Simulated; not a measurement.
A set of 12 reactions (substitution), with CCSD(T)/CBS values in kJ/mol:

| reaction | ΔE |
| --- | --- |
| `[CH3][Ga]([F])[F]` + `OBCl` → `COBCl` + `[F][GaH][F]` | 104.7 |
| `BC([SiH3])=S` + NH₃ → `NC([SiH3])=S` + BH₃ | 31.2 |
| `C[Se][Ti]([OH])([F])[F]` + `N#CCCO` → `COCCC#N` + `[OH][Ti]([F])([F])[SeH]` | 42.0 |
| `O[SiH2]C(O)(F)F` + NH₃ → `NC(O)(F)F` + `O[SiH3]` | 4.7 |
| `CC(=S)[SeH]` + `O[SiH2]O` → `CC(=S)O[SiH2]O` + H₂Se | 22.5 |
| `C[SiH2]NPS` + `O=C1CCCN1` → `CN1CCCC1=O` + `[SiH3]NPS` | 53.0 |
| `OC(O)(F)Cl` + `O[SiH3]` → `OC(O)(F)O[SiH3]` + HCl | -41.5 |
| `C[S][Mg][S]C` + `[OH][GeH2][SeH]` → `C[Se][GeH2][OH]` + `C[S][Mg][SH]` | -28.2 |
| `[CH3][Zn][CH2][AlH2]` + H–F → `F[CH2][AlH2]` + `[CH3][ZnH]` | 140.8 |
| `BOCCC` + HCl → `CCCCl` + `BO` | -20.7 |
| `[BH2][GeH]([CH3])[OH]` + `C=CC(=O)O` → `C=CC(=O)OC` + `[BH2][GeH2][OH]` | 76.5 |
| `C[O][Ge]([CH3])([OH])[OH]` + `N[SiH]([SiH3])Cl` → `CN[SiH]([SiH3])Cl` + `[CH3][Ge]([OH])([OH])[OH]` | -20.3 |

Program: an electronic-structure code. Geometries: PBE0-D4/def2-TZVP. ΔE: electronic, gas phase. CBS: MP2 limit from def2 TZ/QZ plus the TZ coupled-cluster correction, frozen cores. This one scheme is used for every species. Functionals use def2-TZVPP. B3LYP here is the variant with VWN-RPA as its local correlation; programs differ in this. For Ga, Ge, Mg, Se, Ti outer-core shells are correlated without core-valence functions, which leaves a few kJ/mol of doubt a bond. Scalar relativity is left out up to krypton. One conformer a species, not always the lowest. Close contacts that the SMILES don't draw, and that count in the energies: S···B 2.10 Å in `BC([SiH3])=S`.

(1) Give the mean, mean absolute and largest difference (level minus CCSD(T)/CBS, kJ/mol) for: PBE-D4, r2SCAN-D4, B3LYP-D4, ωB97X-V, ωB97M-V, B2PLYP, PBE, r2SCAN, B3LYP, CCSD(T)/def2-TZVPP, MP2/def2-QZVPP, SCS-MP2/def2-QZVPP, HF/CBS(def2), CCSD/CBS(def2). (Best estimate.)

The largest T1 diagnostic in the set is 0.023, for `[OH][Ti]([F])([F])[SeH]` (customary mark 0.02).

CCSD(T)/CBS is a level of theory with its own doubt, and the functionals carry their triple-zeta basis error, so these figures describe this set and don't rank the functionals.

Answers

(1) The calculation gave: 
| level | mean | mean absolute | largest |
| --- | --- | --- | --- |
| PBE-D4 | -1.5 | 4.6 | -17.4 |
| r2SCAN-D4 | -3.1 | 4.3 | -14.5 |
| B3LYP-D4 | -5.9 | 7.3 | -25.7 |
| ωB97X-V | -7.7 | 8.8 | -25.5 |
| ωB97M-V | -4.8 | 5.8 | -20.0 |
| B2PLYP | -3.7 | 5.1 | -17.0 |
| PBE | -1.4 | 5.0 | -21.0 |
| r2SCAN | -3.0 | 4.5 | -15.6 |
| B3LYP | -5.8 | 8.6 | -31.4 |
| CCSD(T)/def2-TZVPP | -2.7 | 3.6 | -6.9 |
| MP2/def2-QZVPP | 2.8 | 4.6 | 15.6 |
| SCS-MP2/def2-QZVPP | -1.1 | 2.6 | -7.6 |
| HF/CBS(def2) | -15.7 | 18.8 | -46.5 |
| CCSD/CBS(def2) | -1.6 | 2.1 | -6.0 |

Wall times of runs on species here (2 to 16 atoms): PBE-D4/def2-TZVPP single point (45 runs), 0.2 to 6 s each on 2 to 4 threads, plus one NVIDIA H100 GPU for 4 of the runs; wB97X-V/def2-TZVPP single point (45 runs), 0.4 to 14 s each on 2 to 4 threads, plus one NVIDIA H100 GPU for 4 of the runs; CCSD(T)/def2-QZVPP single point (9 runs), 0.75 s to 4.8 min each on 2 to 4 threads, plus one NVIDIA H100 GPU for one of the runs; PBE0-D4/def2-TZVP vibrational analysis (34 runs), 1.2 s to 6.6 min each on 2 to 4 threads, plus one NVIDIA H100 GPU for 2 of the runs. They ran on various AMD EPYC, Arm Neoverse and Intel Xeon processors (where recorded). Some hosts and some GPUs were shared with other jobs. The program was a development build.
